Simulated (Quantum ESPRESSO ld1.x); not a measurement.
Question: The americium ion Am88+, configuration [He] 2s2 2p3. All-electron calculation, scalar-relativistic Kohn-Sham, LDA (Slater exchange, VWN5 correlation), spin-polarised, spherical densities, point nucleus; open shells are filled with parallel spins first. Program: ld1.x of Quantum ESPRESSO 7.5. Some entries of the table are withheld. Estimate them.

orbital,occ.,eigenvalue (hartree),r(max) (bohr),<1/r> (bohr^-1)
1s up,1,(1),0.0076,130.7
1s down,1,(2),0.0076,130.8
2s up,1,-1239.17,0.045,31.63
2s down,1,-1234.37,0.045,31.57
2p up,3,-1085.77,0.039,25.88
2p down,0,-1080.41,0.039,25.84

Answer: 
(1) 1s up eigenvalue (hartree): -5019.75
(2) 1s down eigenvalue (hartree): -5016.78

Time and hardware: the calculation behind this took 0.7 s of wall time on one thread (processor not recorded).
